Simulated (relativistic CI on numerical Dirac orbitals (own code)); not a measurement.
# Calculated levels, Ts¹¹⁶⁺

Computed by Dirac equation for one electron, model QED (radiative potential, 1s self-energy scaled to tabulated hydrogen-like ionisation energies) (own radial code, finite nucleus).

Configuration list: 1s, 2s, 2p, 3s, 3p, 3d, 4s, 4p, 4d, 4f, 5s, 5p, 5d, 5f, 5g, 6s, 6p, 6d. Levels of other configurations are missing.

The lowest level is 1s ²S1/2, with 100 % of that term; Hund's rules for 1s give ²S with J = 1/2, in agreement.

| No. | Configuration | Term | J | E (eV) | % | Landé g | Lifetime (s) |
| --- | --- | --- | --- | --- | --- | --- | --- |
| 1 | 1s | ²S | 1/2 | 0 | 100 | 1.381 |  |
| 2 | 2p | ²P° | 1/2 | 176098 | 100 | 0.496 | 8.08e-18 |
| 3 | 2s | ²S | 1/2 | 176750 | 100 | 1.835 |  |
| 4 | 2p | ²P° | 3/2 | 192400 | 100 | 1.232 | 1.08e-17 |
| 5 | 3p | ²P° | 1/2 | 214338 | 100 | 0.596 | 3.33e-17 |
| 6 | 3s | ²S | 1/2 | 214524 | 100 | 1.933 | 1.90e-16 |
| 7 | 3d | ²D | 3/2 | 219176 | 100 | 0.753 | 5.98e-17 |
| 8 | 3p | ²P° | 3/2 | 219186 | 100 | 1.288 | 3.34e-17 |
| 9 | 3d | ²D | 5/2 | 220137 | 100 | 1.158 | 7.85e-17 |
| 10 | 4p | ²P° | 1/2 | 226906 | 100 | 0.628 | 8.45e-17 |
| 11 | 4s | ²S | 1/2 | 226980 | 100 | 1.965 | 3.38e-16 |
| 12 | 4d | ²D | 3/2 | 228891 | 100 | 0.774 | 1.33e-16 |
| 13 | 4p | ²P° | 3/2 | 228895 | 100 | 1.308 | 7.66e-17 |
| 14 | 4f | ²F° | 5/2 | 229302 | 100 | 0.833 | 3.36e-16 |
| 15 | 4d | ²D | 5/2 | 229303 | 100 | 1.176 | 1.77e-16 |
| 16 | 4f | ²F° | 7/2 | 229490 | 100 | 1.120 | 3.69e-16 |
| 17 | 5p | ²P° | 1/2 | 232406 | 100 | 0.643 | 1.72e-16 |
| 18 | 5s | ²S | 1/2 | 232442 | 100 | 1.979 | 5.95e-16 |
| 19 | 5d | ²D | 3/2 | 233397 | 100 | 0.783 | 2.53e-16 |
| 20 | 5p | ²P° | 3/2 | 233399 | 100 | 1.318 | 1.47e-16 |
| 21 | 5f | ²F° | 5/2 | 233608 | 100 | 0.841 | 6.33e-16 |
| 22 | 5d | ²D | 5/2 | 233608 | 100 | 1.185 | 3.35e-16 |
| 23 | 5g | ²G | 7/2 | 233705 | 100 | 0.874 | 1.16e-15 |
| 24 | 5f | ²F° | 7/2 | 233705 | 100 | 1.128 | 6.98e-16 |
| 25 | 5g | ²G | 9/2 | 233761 | 100 | 1.097 | 1.21e-15 |
| 26 | 6p | ²P° | 1/2 | 235272 | 100 | 0.650 | 3.04e-16 |
| 27 | 6s | ²S | 1/2 | 235292 | 100 | 1.987 | 9.80e-16 |
| 28 | 6d | ²D | 3/2 | 235834 | 100 | 0.788 | 4.30e-16 |
| 29 | 6p | ²P° | 3/2 | 235835 | 100 | 1.323 | 2.53e-16 |
| 30 | 6d | ²D | 5/2 | 235956 | 100 | 1.190 | 5.69e-16 |

Energies count from the lowest computed level; ° marks odd parity; lifetimes are radiative, by E1, M1, E2, M2 decay to levels of this space only; some are left blank where a channel outside the calculation adds to the decay or the decay crosses a small, uncertain gap.

Cost: a run of the calculation behind this took 1.2 s on one thread (processor not recorded).
